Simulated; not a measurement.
Results of a calculation; reference values are marked as such.
The curium ion Cm87+, 9 electrons, occupied as [He] 2s2 2p5.

Code: a radial shooting solver on a logarithmic mesh with Libxc functionals. Model: Dirac Kohn-Sham, PBE, spin-unpolarised, spherical densities, finite nucleus; open shells fill j = l - 1/2 first; Fermi nuclear charge, rms radius 5.8153 fm.

Energy parts (eV):
total: -519024.85
kinetic: 702587.40
electron-nucleus: -1243217.89
Hartree: 26591.13
exchange-correlation: -4985.49

Orbitals (lengths in bohr, moments of r in powers of bohr):
| orbital | occ. | eigenvalue (eV) | <r^4> |
|---|---|---|---|
| 1s1/2 | 2 | -138321.8 | 1.549e-07 |
| 2s1/2 | 2 | -33582.69 | 0.00001905 |
| 2p1/2 | 2 | -32976.36 | 0.00001055 |
| 2p3/2 | 3 | -28033.65 | 0.00002088 |
| 3s1/2 | 0 | -13913.03 | 0.0005043 |
| 3p1/2 | 0 | -13709.54 | 0.0004015 |
| 3p3/2 | 0 | -12305.02 | 0.0006239 |

The highest occupied level is 2p3/2 at -28034 eV. Summed over all electrons, <r^2> = 0.02129 bohr^2, which gives a Langevin (diamagnetic) susceptibility term of -0.0169 x 10^-6 cm^3/mol. The electron density at the nucleus is 8.276e+06 e/bohr^3.

The calculation behind this took 0.04 s of wall time on one thread (processor not recorded).
